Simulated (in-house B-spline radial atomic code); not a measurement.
At⁶⁺. Computed with a B-spline radial atomic code. Model: all-electron spherical atom, spin shells full or empty, radial basis limit, no spin-orbit coupling, Breit or QED, empty-state partial waves extrapolated as (l+1/2)^-4, RPA, G0W0 and static COHSEX of the highest shell as one setting changes (uncorrelated shells keep exact exchange).

Empty levels are discrete states of a finite basis, so the steps are uneven.

Without the two-electron picture change, core correlation of heavy ions comes too large.

Given: element At; charge 6; filled core Xe; hamiltonian one-electron scalar X2C; mean-field start PBE0; highest l of empty states 9; nuclear rms radius 5.5391 fm; lowest nl shells left uncorrelated 10; highest mean-field shell 6s up; box radius 9.29 bohr.

Shell: 4f 7 7, 5d 5 5, 6s 1 0 (electrons up and down).

| highest empty level kept (hartree) | RPA correlation energy (hartree) | G0W0 level (eV) | G0W0 minus most complete (meV) | COHSEX level (eV) | linearised minus solved G0W0 (meV) |
| --- | --- | --- | --- | --- | --- |
| 16.33 | -0.89272 | -87.506 | 128.7 | -89.023 | 3.6 |
| 32.67 | -1.0034 | -87.586 | 48.5 | -89.235 | 3.7 |
| 57.17 | -1.0577 | -87.612 | 22.6 | -89.307 | 3.8 |
| 98 | -1.079 | -87.627 | 7.6 | -89.348 | 3.8 |
| 163.33 | -1.0848 | -87.632 | 2.7 | -89.362 | 3.8 |
| 294 | ? | ? | ? | ? | ? |
| 490 | -1.0876 | -87.634 | 0.4 | -89.371 | 3.8 |
| 980 | ? | ? | ? | ? | ? |
| 1960 | -1.0881 | -87.635 | 0 | -89.373 | 3.8 |
| 4083.3 | -1.0881 | -87.635 | 0 | -89.373 | 3.8 |
| 9800 | -1.0882 | -87.635 | 0 | -89.373 | 3.8 |
| 32667 | -1.0882 | -87.635 | 0 | -89.373 | 3.8 |

**Question.** What follows for highest empty level kept = 980?

**Answer.** RPA correlation energy -1.088 hartree; G0W0 level -87.635 eV; G0W0 minus most complete 0.1 meV; COHSEX level -89.373 eV; linearised minus solved G0W0 3.8 meV.

**Question.** What follows for highest empty level kept = 294?

**Answer.** RPA correlation energy -1.0867 hartree; G0W0 level -87.634 eV; G0W0 minus most complete 1.1 meV; COHSEX level -89.368 eV; linearised minus solved G0W0 3.8 meV.

Run times: 12 timed runs behind this took 1.5 to 2 s of wall time each (median 1.7 s), on one thread of Arm Neoverse V1. The hosts were shared with other jobs, which can slow a run.
